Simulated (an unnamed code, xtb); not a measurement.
One start relaxed at several levels (xtb for GFN2-xTB, else the unnamed code in def2-TZVP; the unnamed code runs restricted): SiCBr4, start arrangement: two monomers face to face.

```xyz
6

Si    -0.4435    -0.9400    -0.9894
C      0.4435     0.9400     0.9894
Br    -0.5654     0.7594    -2.5493
Br    -0.3215    -2.6394     0.5705
Br    -1.4177     1.2777     1.5028
Br     2.3046     0.6023     0.4761
```
Charge 0, spin multiplicity 1.

Saddle points are followed down their imaginary modes. Bonds are judged by distance (1.2 times the sum of covalent radii, 1.32 for bridging hydrogen, 1.5 where pieces are held stiffly; atoms across a flat four-ring of two O, N, S or halogen bridges, and doubly bridged s-block atoms, are not joined).

```csv
level,first stationary point,lowering from it (kcal/mol),final structure,point group,Br–C bonds (Å),Br–Si bonds (Å),C–Si bonds (Å),lowest mode (cm⁻¹),"rough cost (core-s, shared machine)"
GFN2-xTB,"first-order saddle, 36i cm⁻¹",8.7,"three-dimensional, 5 bonds (4 Br with 1 neighbour, 1 C with 3 neighbours, 1 Si with 3 neighbours) BrC(Br)=[Si](Br)Br",Cs,1.918,2.204,1.805,28,-
PBE-D3(BJ),…,…,…,…,…,…,…,15,1000
```

Q: Estimate the withheld PBE-D3(BJ) entries.

A: 
- PBE-D3(BJ), first stationary point: first-order saddle, 112i cm⁻¹
- PBE-D3(BJ), lowering from it (kcal/mol): 16.0
- PBE-D3(BJ), final structure: three-dimensional, 5 bonds (4 Br with 1 neighbour, 1 C with 2 neighbours, 1 Si with 4 neighbours) Br[C][Si](Br)(Br)Br
- PBE-D3(BJ), point group: C1
- PBE-D3(BJ), Br–C bonds (Å): 1.853
- PBE-D3(BJ), Br–Si bonds (Å): 2.218 to 2.233
- PBE-D3(BJ), C–Si bonds (Å): 1.889

PBE-D3(BJ): Another start of this set ends 7.05 kcal/mol lower at this level (BrC(Br)=[Si](Br)Br; Cs).
PBE-D3(BJ): At the end point: The multiplicity was held at 1; other spin states were not compared, and one may lie lower.
